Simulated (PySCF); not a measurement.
Job file and geometry (Å, from GFN2-xTB) of an NMR shielding run on `InChI=1S/C3H13NOSi3/c1-3-8(2)4(6)7-5/h3,5,8H,1,7H2,2,6H3/t8-/m0/s1`, GIAO PBE0/pcSseg-1 NMR shielding, non-relativistic, gas phase (PySCF 2.14.0, density-fitted response routines); density fitting, a coarse starting grid and PySCF grid level 2 are the driver's defaults:

```
$ OMP_NUM_THREADS=1 python probes_run.py task.json out

{"job": {"kind": "nmr", "xc": "PBE0", "basis": "pcSseg-1"}, "charge": 0, "multiplicity": 1}
C      1.850067     1.918901    -0.042984
C      2.018953     0.610567    -0.157842
Si     0.772452    -0.709563     0.380367
C      0.768395    -2.096225    -0.916735
N     -0.818848    -0.010099     0.564882
Si    -1.835063    -0.432235     1.911765
Si    -1.567445     0.855796    -0.755584
O     -0.545933     1.052536    -1.996585
H      2.594844     2.638539    -0.352981
H      0.944994     2.328049     0.378624
H      2.952051     0.250300    -0.576537
H      1.176587    -1.219169     1.699098
H      0.451771    -1.723919    -1.886720
H      0.084840    -2.889406    -0.629832
H      1.754764    -2.535559    -1.030852
H     -2.784700     0.661337     2.111250
H     -0.970564    -0.599181     3.078138
H     -2.564135    -1.675322     1.631901
H     -2.647693     0.096586    -1.371062
H     -1.992458     2.148674    -0.213457
H      0.348203     1.346335    -1.825326
```

Question: What does the program print?

Answer: 
```
coarse grid: 18344 points
cycle   1  E = -1119.7633567500  dE =  6.560e-01  |g| = 8.797e-01  |ddm| = 4.143e+00
cycle   2  E = -1119.6097737130  dE =  1.536e-01  |g| = 1.245e+00  |ddm| = 1.730e+00
cycle   3  E = -1119.9116908088  dE = -3.019e-01  |g| = 1.156e-01  |ddm| = 1.176e+00
cycle   4  E = -1119.9143240612  dE = -2.633e-03  |g| = 3.606e-02  |ddm| = 1.211e-01
cycle   5  E = -1119.9146344755  dE = -3.104e-04  |g| = 7.176e-03  |ddm| = 3.386e-02
cycle   6  E = -1119.9146455541  dE = -1.108e-05  |g| = 2.618e-03  |ddm| = 8.956e-03
cycle   7  E = -1119.9146470710  dE = -1.517e-06  |g| = 9.034e-04  |ddm| = 2.692e-03
final grid: 161440 points
cycle   8  E = -1119.9682828332  dE = -3.308e-05  |g| = 9.664e-03  |ddm| = 2.998e-02
cycle   9  E = -1119.9682664838  dE =  1.635e-05  |g| = 1.317e-02  |ddm| = 1.840e-02
cycle  10  E = -1119.9683034963  dE = -3.701e-05  |g| = 1.614e-03  |ddm| = 1.115e-02
cycle  11  E = -1119.9683040561  dE = -5.598e-07  |g| = 2.427e-04  |ddm| = 1.407e-03
cycle  12  E = -1119.9683040682  dE = -1.211e-08  |g| = 8.736e-05  |ddm| = 2.730e-04
cycle  13  E = -1119.9683040696  dE = -1.377e-09  |g| = 3.548e-05  |ddm| = 9.685e-05
cycle  14  E = -1119.9683040698  dE = -2.501e-10  |g| = 5.469e-06  |ddm| = 3.239e-05
converged SCF energy = -1119.9683040698

GIAO shielding tensors (ppm)
atom      isotropic    diamagn.    paramagn.     s11        s22        s33       span
  0 C       45.003     257.313    -212.310    -80.050     43.766    171.293    251.343
  1 C       32.615     266.069    -233.454    -89.038     18.388    168.495    257.533
  2 Si     361.792     883.964    -522.172    317.206    357.341    410.830     93.624
  3 C      185.762     256.383     -70.621    177.589    185.317    194.380     16.791
  4 N      245.113     337.683     -92.570    231.936    238.469    264.934     32.998
  5 Si     408.275     880.879    -472.604    363.776    388.920    472.129    108.353
  6 Si     376.618     882.120    -505.502    354.704    365.138    410.013     55.309
  7 O      273.514     392.193    -118.679    232.859    260.353    327.332     94.473
  8 H       25.094      29.399      -4.304     22.151     24.733     28.398      6.247
  9 H       25.459      34.736      -9.276     21.313     24.955     30.109      8.796
 10 H       24.931      32.304      -7.373     21.845     25.185     27.764      5.919
 11 H       26.476      31.815      -5.339     23.342     25.303     30.785      7.443
 12 H       30.957      33.430      -2.473     26.223     30.524     36.125      9.902
 13 H       31.265      31.938      -0.673     26.672     29.311     37.811     11.138
 14 H       31.653      30.847       0.806     27.154     28.224     39.582     12.428
 15 H       27.032      29.472      -2.440     23.485     25.250     32.361      8.877
 16 H       26.997      29.872      -2.875     23.414     25.569     32.008      8.594
 17 H       26.998      29.530      -2.531     22.778     25.182     33.036     10.258
 18 H       26.731      30.559      -3.828     23.130     24.653     32.410      9.280
 19 H       26.330      30.936      -4.606     22.819     24.379     31.792      8.973
 20 H       29.374      35.584      -6.210     19.616     26.041     42.465     22.849
```

Question: Turn these shieldings into chemical shifts. Referencing at the same level of theory: 13C (186.93 ppm), 29Si (349.16 ppm), 1H (31.72 ppm) vs TMS; NH3 for 15N (267.73 ppm); H2O for 17O (336.08 ppm).

Answer: Averaging equivalent atoms: C 1: 154.3; C 0: 141.9; C 3: 1.2; Si 2: -12.6; Si 6: -27.5; Si 5: -59.1; N 4: 22.6; O 7: 62.6; H 10: 6.79; H 8: 6.62; H 9: 6.26; H 19: 5.39; H 11: 5.24; H 18: 4.99; H 15/16/17: 4.71; H 20: 2.34; H 12/13/14: 0.43 ppm. Experimental scales use liquid or dissolved standards, which lie at an offset from isolated NH3 (liquid NH3: subtract about 20 ppm) and H2O (liquid H2O: subtract about 36 ppm).

Size and cost of the density-fitted run: 222 basis functions, 90 s wall time on 1 thread of an Arm Neoverse V1, shared host; peak memory 1.1 GiB.
